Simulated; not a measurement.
A set of 12 reactions (group exchange), with CCSD(T)/CBS values in kJ/mol:

```
                                                                                           reaction     ΔE
                      `C[CH2][InH][SH]` + `[NH2][AlH][OH]` → `C[CH2][Al]([NH2])[OH]` + `[SH][InH2]`   -5.5
                                                `BC(O)CF` + `C/C(S)=C/O` → `B/C=C(\C)S` + `OC(O)CF`  -72.0
                                        `[CH3][GeH]1[CH2][O]1` + BH₃ → `[BH2][GeH]1[CH2][O]1` + CH₄  -28.5
                                              `C=NC(F)[SiH3]` + `C=CCl` → `[SiH3]/C=C/Cl` + `C=NCF`  -25.6
                                  `[OH][Ge]([F])([F])[Cl]` + CH₄ → `[CH3][Ge]([OH])([F])[Cl]` + H–F   44.0
                                 `[OH][Ge]([F])([F])[Cl]` + `C#N` → `N#[C][Ge]([F])([F])[Cl]` + H₂O   42.1
                  `[SiH3]O[SiH]([SiH3])Cl` + `CCC(C)(C)S` → `CC[SiH](Cl)O[SiH3]` + `CC(C)([SiH3])S`  -29.2
  `C[SiH2][N]([GeH3])[SiH](C)C` + `CN(C)c1ccccc1` → `CN(C)[SiH](C)C` + `C[SiH2][N]([GeH3])c1ccccc1`   32.2
`C[Si](C)(C)[CH2][In]([Cl])[Cl]` + `[F][GaH][F]` → `C[Si](C)(C)[CH2][Ga]([F])[F]` + `[Cl][InH][Cl]`   -4.6
                        `C[SiH2][AlH][S][AlH2]` + `CCC(C)O` → `CC(C)C(C)O` + `[AlH2][S][AlH][SiH3]`   27.5
                                       `[OH][AlH][CH2][GaH2]` + CH₄ → `[CH3][AlH][CH2][GaH2]` + H₂O  162.7
                                            `C[CH2][InH][SH]` + `C1CO1` → `C[CH2][InH2]` + `SC1CO1`  158.8
```

Computed with an electronic-structure code on PBE0-D4/def2-TZVP structures; ΔE is electronic, products minus reactants. CBS: MP2 limit from def2 TZ/QZ plus the TZ coupled-cluster correction, frozen cores. This one scheme is used for every species. Double bonds are as drawn, so ΔE can hold a change between cis and trans. DFT in def2-TZVPP. B3LYP here is the variant with VWN-RPA as its local correlation; programs differ in this. def2 core potentials past Kr. For Ga, Ge, In outer-core shells are correlated without core-valence functions, which leaves a few kJ/mol of doubt a bond. Scalar relativity is left out up to krypton. Each species was taken in one conformer, which may not be the lowest. Close contacts that the SMILES don't draw, and that count in the energies: O···B 1.70 Å in `BC(O)CF`; H···Al 2.01 Å in `[AlH2][S][AlH][SiH3]`; Ga···O 2.25 Å in `[OH][AlH][CH2][GaH2]`.

Task: Give the mean, mean absolute and largest difference (level minus CCSD(T)/CBS, kJ/mol) for: r2SCAN-D4, B3LYP-D4, B2PLYP, PBE, r2SCAN, PBE0, B3LYP, HF/def2-TZVPP, MP2/def2-TZVPP, CCSD/def2-TZVPP, MP2/def2-QZVPP, HF/CBS(def2), MP2/CBS(def2), CCSD/CBS(def2). (Best estimate.)

Result: the program gave:
```tsv
level	mean	mean absolute	largest
r2SCAN-D4	-0.5	6.0	14.7
B3LYP-D4	-0.8	4.9	10.3
B2PLYP	0.9	4.6	14.7
PBE	-2.5	7.0	-21.9
r2SCAN	-0.4	6.2	15.8
PBE0	-2.0	4.8	-9.8
B3LYP	0.0	6.3	16.3
HF/def2-TZVPP	2.4	13.2	-29.3
MP2/def2-TZVPP	1.4	3.5	7.8
CCSD/def2-TZVPP	0.7	3.5	9.1
MP2/def2-QZVPP	1.3	3.1	-6.9
HF/CBS(def2)	2.8	13.3	31.4
MP2/CBS(def2)	1.0	3.2	-7.0
CCSD/CBS(def2)	0.3	1.8	4.8
```

The largest T1 diagnostic in the set is 0.018, for `[BH2][GeH]1[CH2][O]1` (customary mark 0.02).

CCSD(T)/CBS is a level of theory with its own doubt, and the functionals carry their triple-zeta basis error, so these figures describe this set and don't rank the functionals.

Wall times of runs on species here (2 to 23 atoms): PBE0-D4/def2-TZVPP single point (43 runs), 0.15 to 12 s each on 2 to 6 threads, plus one NVIDIA H100 GPU for 10 of the runs; B3LYP-D4/def2-TZVPP single point (43 runs), 0.25 to 23 s each on 2 to 6 threads, plus one NVIDIA H100 GPU for 10 of the runs; CCSD(T)/def2-QZVPP single point (9 runs), 0.75 to 41 s each on 2 to 4 threads, plus one NVIDIA H100 GPU for 2 of the runs; MP2/def2-QZVPP single point (34 runs), 4.6 to 48 s each on 2 to 6 threads, plus one NVIDIA H100 GPU for 12 of the runs; CCSD(T)/def2-TZVPP single point (43 runs), 0.25 s to 13 min each on 2 to 6 threads, plus one NVIDIA H100 GPU for 12 of the runs; PBE0-D4/def2-TZVP vibrational analysis (32 runs), 0.8 s to 5.3 min each on 2 to 4 threads, plus one NVIDIA H100 GPU for 3 of the runs. They ran on various AMD EPYC, Arm Neoverse and Intel Xeon processors (where recorded). Some hosts and some GPUs were shared with other jobs. The program was a development build.
